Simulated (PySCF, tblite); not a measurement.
Isomers of C5H7ClF (doublet state), one GFN2-xTB conformer each. Single-point energies are computed at B3LYP/pcH-1 (PySCF, gas phase, no added dispersion term), electronic only. GFN2-xTB treats the open shell by occupation alone, and not every SCF solution was tested for stability.

Problem. Rank them by B3LYP/pcH-1 energy, lowest first (kJ/mol).
A. `[F:1][C@@H:2]1[CH2:3][CH2:4][C:5]([Cl:6])[CH2:7]1` (doublet state) with F1–C2–C3–C4 -85°, C2–C3–C4–C5 -26°, C3–C4–C5–Cl6 -157°, C4–C5–C7–C2 9°
B. `[CH2:1][C@@H:2]([F:3])/[C:4]([CH3:5])=[CH:6]\[Cl:7]` (doublet state) with H–C1–C2–F3 162° and -28°, C1–C2–C4–C5 -87°
C. `C[C@H]1[C@H](Cl)[CH][C@@H]1F` [radical]
D. `[F:1][C@@H:2]1[CH:3][CH2:4][C@@H:5]([Cl:6])[CH2:7]1` (doublet state) with F1–C2–C3–C4 -127°, C2–C3–C4–C5 -13°, C3–C4–C5–Cl6 -89°, C4–C5–C7–C2 -33°
E. `[F:1][C:2]1[CH2:3][CH2:4][C@@H:5]([Cl:6])[CH2:7]1` (doublet state) with F1–C2–C3–C4 -159°, C2–C3–C4–C5 31°, C3–C4–C5–Cl6 -160°, C4–C5–C7–C2 30°
F. `[CH3:1][C:2]([F:3])/[C:4]([CH3:5])=[CH:6]\[Cl:7]` (doublet state) with C1–C2–C4–C5 180°

Solution. A (0.0), F (8.2), E (12.0), D (16.3), B (88.5), C (96.6).

As drawn, the highest has a four-membered ring, which the lowest lacks. Neighbours under 21 kJ/mol apart (F[C@@H]1CC[C](Cl)C1 and C[C](F)/C(C)=C\Cl; C[C](F)/C(C)=C\Cl and F[C]1CC[C@@H](Cl)C1; F[C]1CC[C@@H](Cl)C1 and F[C@@H]1[CH]C[C@@H](Cl)C1; [CH2][C@@H](F)/C(C)=C\Cl and C[C@H]1[C@H](Cl)[CH][C@@H]1F) can change places with a better method, another conformer or zero-point energy. GFN2-xTB itself gives, in the same order: 0.0, 39.6, 23.5, 34.1, 151.7, 103.6. Both levels put the same isomer lowest; measured from each level's own lowest isomer, the values differ by up to 63.2 kJ/mol ([CH2][C@@H](F)/C(C)=C\Cl: 151.7 against 88.5).

Problem. What happens when harmonic zero-point energies from GFN2-xTB frequencies are added?

Solution. 
```
                      SMILES  ZPE (kJ/mol)  electronic (kJ/mol)  with ZPE (kJ/mol)
         F[C@@H]1CC[C](Cl)C1         281.1                  0.0                0.0
           C[C](F)/C(C)=C\Cl         273.1                  8.2                0.2
         F[C]1CC[C@@H](Cl)C1         282.0                 12.0               12.9
   F[C@@H]1[CH]C[C@@H](Cl)C1         278.0                 16.3               13.2
    [CH2][C@@H](F)/C(C)=C\Cl         267.0                 88.5               74.5
C[C@H]1[C@H](Cl)[CH][C@@H]1F         275.4                 96.6               90.9
```

The zero-point energies span 15.0 kJ/mol. The order is unchanged.

Wall time of the runs with 14 atoms in the input: PySCF (6 runs), 48 to 84 s each. They ran on one thread of various AMD EPYC and Arm Neoverse processors. The hosts were shared with other jobs.
